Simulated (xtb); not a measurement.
Br₄Ti (SMILES [Br][Ti]([Br])([Br])[Br]), singlet, at a GFN2-xTB geometry (such geometries of metal compounds can be far from the true shape), atoms displaced at random by about 0.06 Å a coordinate; GFN2-xTB (xtb).

Starting point, a job that works:

Here is a job for xtb.
```
$ xtb mol.xyz --gfn 2 --chrg 0 --uhf 0 --opt --json

# file mol.xyz
5

Ti     0.02901309    -0.06660178     0.00024518
Br     1.86789119    -0.59728568    -1.29416295
Br     0.69077598     0.31402181     2.25963007
Br    -1.06272135     2.04749467    -0.73084351
Br    -1.55618509    -1.73732591    -0.06025900
```

It converges to -18.19420 Eh.

Edit:
```diff
-$ xtb mol.xyz --gfn 2 --chrg 0 --uhf 0 --opt --json
+$ xtb mol.xyz --gfn 3 --chrg 0 --uhf 0 --opt --json
```

**Question.** Predict the outcome of the edited job.

**Answer.** --gfn 3 names no method. The program accepts it and gives the same energy as the correct input, -18.19420 Eh, so here the slip does no harm.

Edit:
```diff
-$ xtb mol.xyz --gfn 2 --chrg 0 --uhf 0 --opt --json
+$ xtb mol.xyz --gfn 2 --chrg 0 --uhf 0 --opt --solvent --json
```

**Question.** Predict the outcome of the edited job.

**Answer.** An option is misspelt. The program ignores the option; the run is otherwise unchanged.

Edit:
```diff
-$ xtb mol.xyz --gfn 2 --chrg 0 --uhf 0 --opt --json
+$ xtb mol.xyz --gfn 2 --chrg 0 --uhf 0 --opt --cycles 2 --json
```

**Question.** What happens when this is run?

**Answer.** --cycles 2 stops the optimiser early. The run doesn't converge: `*** FAILED TO CONVERGE GEOMETRY OPTIMIZATION IN 2 ITERATIONS ***`.
